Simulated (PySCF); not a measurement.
Mean polarisability (bohr³) of eight silicon and germanium compounds: PBE beside M06-2X, computed with PySCF for isolated molecules in the bases named; differences from unrounded values. The eight are the first of their class met in an unordered collection, after screening for sound electronic states; none was chosen by its value. Each molecule has one DFT geometry for both levels.

```csv
molecule,basis,M06-2X,PBE,difference
"Ge(F)2(Br)(Me) (CH3BrF2Ge), SMILES [CH3][Ge]([F])([F])[Br]",def2-TZVP,56.5,60.1,3.6
"C2H4BClO2Si, SMILES OB(O)C#C[SiH2]Cl",def2-TZVP,78.5,84.5,5.9
"GeHClBr₂, SMILES [Br][GeH]([Cl])[Br]",def2-TZVP,79.2,83.1,3.9
"CH₇Cl₂NSi₂, SMILES N(C)[Si@@H]([SiH2]Cl)Cl",def2-TZVP,96.2,101.5,5.3
"C₂H₅NOSi, SMILES C[SiH2]N=C=O",def2-TZVP,57.5,60.5,2.9
"Ge(H)(vinyl)(NH2)2 (C2H8GeN2), SMILES [GeH]([NH2])([CH]=C)[NH2]",def2-TZVP,67.8,72.2,4.4
"CH8BNO2Si, SMILES C[SiH2]NB(O)O",def2-TZVP,65.0,69.3,4.4
"C3H8O2Si, SMILES C([Si](O)(O)C)=C",def2-TZVP,65.1,68.8,3.7
```

PBE lies below M06-2X in 0 and above it in 8 of the eight; the mean signed difference is 4.3 and the largest 5.9 bohr³.
